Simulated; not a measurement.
All-electron atom: the francium ion Fr+ in [Hg] 6p5 5f1 (not the ground configuration). Method: Dirac Kohn-Sham, PBEsol, spin-unpolarised, spherical densities, finite nucleus; open shells fill j = l - 1/2 first; Fermi nuclear charge, rms radius 5.6951 fm; computed with a radial shooting solver on a logarithmic mesh with Libxc functionals.

Unscreened Slater integrals over Kohn-Sham orbitals (hartree). Large and small components are both included. Empty in this configuration: 7s1/2.

integral            value
F0(5f5/2,5f5/2)   0.15507
F2(5f5/2,5f5/2)  0.061662
F4(5f5/2,5f5/2)  0.037121
F0(5f5/2,6p3/2)   0.22004
F2(5f5/2,6p3/2)  0.076804
G2(5f5/2,6p3/2)  0.057848
G4(5f5/2,6p3/2)  0.038702
F0(5f5/2,6p1/2)   0.22634
G2(5f5/2,6p1/2)  0.056471
F0(5f5/2,6s1/2)   0.23274
G3(5f5/2,6s1/2)  0.042635
F0(5f5/2,7s1/2)   0.17295
G3(5f5/2,7s1/2)  0.045986
F0(6p3/2,6p3/2)   0.40002
F2(6p3/2,6p3/2)   0.21845
F0(6p3/2,6p1/2)   0.42212
G2(6p3/2,6p1/2)   0.22093
F0(6p3/2,6s1/2)   0.44390
G1(6p3/2,6s1/2)   0.26358
F0(6p3/2,7s1/2)   0.24522
G1(6p3/2,7s1/2)  0.030762
F0(6p1/2,6p1/2)   0.45006
F0(6p1/2,6s1/2)   0.47849
G1(6p1/2,6s1/2)   0.32462
F0(6p1/2,7s1/2)   0.24915
G1(6p1/2,7s1/2)  0.019998
F0(6s1/2,6s1/2)   0.51487
F0(6s1/2,7s1/2)   0.25308
G0(6s1/2,7s1/2)  0.011454
F0(7s1/2,7s1/2)   0.20153

Cost: the calculation behind this took 0.27 s (wall time) on one thread (processor not recorded).
